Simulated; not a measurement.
Input:

Input:
```yaml
crystal:
  periodic: [false, false, false]
  atoms:
    - {symbol: B, position_ang: [-0.00000000, -0.00000000, -0.20072794]}
    - {symbol: H, position_ang: [0.00000000, 0.00000000, 1.00363971]}
basis:
  gaussian:
    orbitals: def2-TZVPD
hamiltonian:
  xc: {name: r2SCANh}
total_charge: 1
magnetization: {spin_polarized: true, initial_magnetization: 1}
output: {forces: true}
```

Q: What final total energy does it print?

A: -24.92020 Eh (r2SCANh/def2-TZVPD). The basis has 46 functions.
